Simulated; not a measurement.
Problem. These are the eigenvalues of the occupied orbitals of an atom or ion with whole-number occupations (eV). Method: scalar-relativistic Kohn-Sham, r2SCAN, spin-polarised, spherical densities, finite nucleus; meta-GGA in the generalised Kohn-Sham scheme; Fermi nuclear charge, rms radius of each element as measured or else 0.836 A^(1/3) + 0.57 fm; computed with a radial shooting solver on a logarithmic mesh with Libxc functionals.

1s down: -105591.5
1s up: -105591.4
2s up: -20537.23
2s down: -20537.06
2p up: -17520.53
2p down: -17520.32
3s up: -6107.222
3s down: -6095.559
3p up: -5254.818
3p down: -5242.683
3d up: -4465.327
3d down: -4456.055
4s up: -2414.065
4s down: -2398.245
4p up: -2118.929
4p down: -2104.224
4d up: -1810.817
4d down: -1795.786
4f up: -1497.393

Which element is it, and in what charge state? The configuration may be excited. Open shells, if any, are filled with parallel spins first.

Solution. Z = 88, radium, charge +36: Ra36+ in [Kr] 4d10 4f6. The list shows which subshells hold electrons but not how many an open one holds; the 1s level, -3880.4 hartree, gives Z - s = 88.1 by -(Z - s)^2/2, which with screening and relativity narrows Z to a few neighbours, and the depths of the outer levels then fix element, charge and occupations together.

Time and hardware: the calculation behind this needed 0.23 s (wall time) on one thread (processor not recorded).
